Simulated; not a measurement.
Results of a calculation; reference values are marked as such.
Charge is removed step by step from the 7s level of Rg, starting from [Rn] 5f14 6d10 7s1. Level of theory: scalar-relativistic Kohn-Sham, PBEsol, spin-unpolarised, spherical densities, finite nucleus; Fermi nuclear charge, rms radius 6.05 fm (estimated from 0.836 A^(1/3) + 0.57 fm) (a radial shooting solver on a logarithmic mesh with Libxc functionals).

| removed (e) | E - E(0) (eV) | eigenvalue (eV) | E minus straight line (eV) |
|---|---|---|---|
| 0 | 0.000 | -8.371 | 0.000 |
| 0.25 | 2.330 | -10.295 | -0.743 |
| 0.5 | 5.148 | -12.271 | -0.998 |
| 0.75 | 8.465 | -14.292 | -0.755 |
| 1 | 12.293 | -16.357 | 0.000 |

Removing the whole electron costs 12.293 eV by Delta-SCF, against 8.371 eV from minus the eigenvalue at the starting occupation. Slater's transition state (half an electron removed) gives 12.271 eV. Integrating minus the eigenvalue over the occupation (Janak's theorem) gives 12.302 eV. In this scalar-relativistic scheme the density is built from large components alone, so the theorem holds only approximately. The mean slope of the eigenvalue, de/dn, is 7.99 eV per electron.

Cost: 5 timed runs behind this needed 0.14 to 0.15 s of wall time each (median 0.15 s), on one thread (processor not recorded).
